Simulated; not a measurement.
The nobelium ion No+, configuration [Rn] 5f14 6d1 (not the ground configuration).

Calculated with a radial shooting solver on a logarithmic mesh with Libxc functionals: scalar-relativistic Kohn-Sham, PBEsol, spin-polarised, spherical densities, point nucleus; open shells are filled with parallel spins first (spin-orbit coupling, left out, can overturn this in heavy ions).

Energy parts (eV):
| part | energy |
|---|---|
| total | -995492.65 |
| kinetic | 1238907.54 |
| electron-nucleus | -2583392.96 |
| Hartree | 364335.28 |
| exchange-correlation | -15342.52 |

Orbitals (lengths in bohr, moments of r in powers of bohr; r(90%) holds 90 % of the orbital's charge):
| orbital | occ. | eigenvalue (eV) | r(90%) | <r^4> |
|---|---|---|---|---|
| 1s up | 1 | -150434.4 | 0.0217 | 1.094e-07 |
| 1s down | 1 | -150434.4 | 0.0217 | 1.094e-07 |
| 2s up | 1 | -29312.23 | 0.0764 | 0.00001418 |
| 2s down | 1 | -29312.22 | 0.0764 | 0.00001418 |
| 2p up | 3 | -23256.44 | 0.0770 | 0.00001474 |
| 2p down | 3 | -23256.44 | 0.0770 | 0.00001474 |
| 3s up | 1 | -7635.610 | 0.185 | 0.0005002 |
| 3s down | 1 | -7635.614 | 0.185 | 0.0005002 |
| 3p up | 3 | -5995.713 | 0.199 | 0.0006592 |
| 3p down | 3 | -5995.717 | 0.199 | 0.0006592 |
| 3d up | 5 | -4812.831 | 0.188 | 0.0005180 |
| 3d down | 5 | -4812.831 | 0.188 | 0.0005180 |
| 4s up | 1 | -2058.243 | 0.386 | 0.009623 |
| 4s down | 1 | -2058.242 | 0.386 | 0.009623 |
| 4p up | 3 | -1526.041 | 0.427 | 0.01433 |
| 4p down | 3 | -1526.039 | 0.427 | 0.01433 |
| 4d up | 5 | -1075.329 | 0.451 | 0.01753 |
| 4d down | 5 | -1075.326 | 0.451 | 0.01753 |
| 4f up | 7 | -625.2675 | 0.451 | 0.01739 |
| 4f down | 7 | -625.2675 | 0.451 | 0.01739 |
| 5s up | 1 | -480.1252 | 0.767 | 0.1531 |
| 5s down | 1 | -480.1268 | 0.767 | 0.1531 |
| 5p up | 3 | -308.4809 | 0.882 | 0.2665 |
| 5p down | 3 | -308.4885 | 0.882 | 0.2665 |
| 5d up | 5 | -152.6679 | 1.04 | 0.5101 |
| 5d down | 5 | -152.6782 | 1.04 | 0.5098 |
| 5f up | 7 | -12.0648 | 1.72 | 4.880 |
| 5f down | 7 | -11.9843 | 1.70 | 4.575 |
| 6s up | 1 | -70.3707 | 1.72 | 3.840 |
| 6s down | 1 | -70.2708 | 1.71 | 3.807 |
| 6p up | 3 | -32.0846 | 2.29 | 12.03 |
| 6p down | 3 | -31.7829 | 2.28 | 11.73 |
| 6d up | 1 | -5.8375 | 5.04 | 276.0 |
| 6d down | 0 | -5.1031 | 4.94 | 259.5 |

The highest occupied level is 6d up at -5.837 eV. Summed over all electrons, <r^2> = 63.87 bohr^2, which gives a Langevin (diamagnetic) susceptibility term of -50.6 x 10^-6 cm^3/mol. Spin moment in Bohr magnetons: 1. The density falls to 0.001 e/bohr^3 at r = 4.07 bohr.

Cost: the calculation behind this took 0.45 s of wall time on one thread (processor not recorded).
